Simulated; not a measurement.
Complexes of Ag with 10 d electrons: PBE-D4/def2-TZVP single points on relaxed structures, gas phase. Core potentials for Ag, no spin–orbit coupling. Binding counts from free atoms in the multiplicity of their measured ground term, without zero-point energy. Names give formal oxidation states. The structures are stationary points that may keep the symmetry of their start. Remarks come from the PBE and PBE0 runs and from stability tests at other levels; not every state was tested. HOMO above LUMO (over both spins in singlets and doublets, within one spin in higher multiplets; at PBE or PBE0), or a gap under 0.15 eV within one spin, warns that the state may not be the lowest or that an electron is smeared out.

```json
{"species": "Ag(CO)Cl (AgCClO)", "atoms": "4", "state": "singlet", "geometry": "PBE-D4/def2-TZVP", "HOMO (eV)": "-6.62", "LUMO (eV)": "-3.59", "gap (eV)": "3.02", "vertical IE (eV)": "10.12", "vertical triplet (eV)": "4.42", "binding per atom (eV)": "4.10", "point group (within 0.1 Å)": "C∞v", "remarks": "gap within one spin near zero at PBE or PBE0 (+1 doublet), gap within one spin near zero at PBE or PBE0 (triplet)"}
{"species": "Ag(CO)Me (C2H3AgO)", "atoms": "7", "state": "singlet", "geometry": "PBE-D4/def2-SVP", "HOMO (eV)": "-5.48", "LUMO (eV)": "-3.23", "gap (eV)": "2.25", "vertical IE (eV)": "8.59", "vertical triplet (eV)": "3.37", "binding per atom (eV)": "4.04", "point group (within 0.1 Å)": "C3v", "remarks": "–"}
{"species": "Ag(NH3)Cl (AgNClH3)", "atoms": "6", "state": "singlet", "geometry": "PBE-D4/def2-TZVP", "HOMO (eV)": "-5.47", "LUMO (eV)": "-1.92", "gap (eV)": "3.55", "vertical IE (eV)": "9.03", "vertical triplet (eV)": "4.35", "binding per atom (eV)": "2.95", "point group (within 0.1 Å)": "C3v", "remarks": "gap within one spin near zero at PBE or PBE0 (+1 doublet), gap within one spin near zero at PBE or PBE0 (triplet)"}
{"species": "Ag(PMe2H)H (C2H8AgP)", "atoms": "12", "state": "singlet", "geometry": "PBE0-D4/def2-SVP", "HOMO (eV)": "-4.97", "LUMO (eV)": "-1.20", "gap (eV)": "3.77", "vertical IE (eV)": "8.11", "vertical triplet (eV)": "4.16", "binding per atom (eV)": "3.38", "point group (within 0.1 Å)": "Cs", "remarks": "–"}
{"species": "Ag(CO)(OMe) (C2H3AgO2)", "atoms": "8", "state": "singlet", "geometry": "B3LYP-D4/def2-SVP", "HOMO (eV)": "-5.15", "LUMO (eV)": "-3.17", "gap (eV)": "1.99", "vertical IE (eV)": "8.38", "vertical triplet (eV)": "3.41", "binding per atom (eV)": "4.13", "point group (within 0.1 Å)": "–", "remarks": "–"}
{"species": "Ag(pzH)Me (C4H7AgN2)", "atoms": "14", "state": "singlet", "geometry": "PBE-D4/def2-SVP", "HOMO (eV)": "-4.56", "LUMO (eV)": "-1.70", "gap (eV)": "2.86", "vertical IE (eV)": "7.59", "vertical triplet (eV)": "4.25", "binding per atom (eV)": "4.25", "point group (within 0.1 Å)": "Cs", "remarks": "gap within one spin near zero at PBE or PBE0 (+1 doublet), gap within one spin near zero at PBE or PBE0 (triplet)"}
{"species": "Ag(CNMe)Cl (C2H3AgClN)", "atoms": "8", "state": "singlet", "geometry": "PBE0-D4/def2-SVP", "HOMO (eV)": "-5.67", "LUMO (eV)": "-2.18", "gap (eV)": "3.50", "vertical IE (eV)": "9.07", "vertical triplet (eV)": "4.75", "binding per atom (eV)": "3.96", "point group (within 0.1 Å)": "–", "remarks": "gap within one spin near zero at PBE or PBE0 (+1 doublet), gap within one spin near zero at PBE or PBE0 (triplet)"}
{"species": "Ag(CO)F (AgCOF)", "atoms": "4", "state": "singlet", "geometry": "PBE-D4/def2-TZVP", "HOMO (eV)": "-7.09", "LUMO (eV)": "-3.51", "gap (eV)": "3.58", "vertical IE (eV)": "10.78", "vertical triplet (eV)": "4.46", "binding per atom (eV)": "4.26", "point group (within 0.1 Å)": "C∞v", "remarks": "–"}
```

The gap (eV) runs from 1.99 (Ag(CO)(OMe)) to 3.77 (Ag(PMe2H)H). The vertical IE (eV) runs from 7.59 (Ag(pzH)Me) to 10.78 (Ag(CO)F). The vertical triplet (eV) runs from 3.37 (Ag(CO)Me) to 4.75 (Ag(CNMe)Cl).

Wall times, where recorded: PBE0-D4/def2-TZVP single point (8 runs, 4 to 14 atoms), 1.1 to 6 s each; PBE-D4/def2-TZVP relaxation (3 runs, 4 to 6 atoms), 3.3 to 4.8 s each; PBE-D4/def2-TZVP single point (24 runs, 4 to 14 atoms), 0.85 to 31 s each; PBE0-D4/def2-SVP relaxation (2 runs, 8 to 12 atoms), 10 to 29 s each; B3LYP-D4/def2-SVP relaxation (8 atoms), 26 s; PBE-D4/def2-SVP relaxation (2 runs, 7 to 14 atoms), 18 to 38 s each. They ran on 4 threads of various Arm Neoverse and Intel Xeon processors. Launch command of the longest: `dft run in.yaml --threads 4 --pin off --events-out ev --progress --plain --max-ram 3916MiB`. Each time covers all that its run computed. The hosts were shared, and the program was a development build.
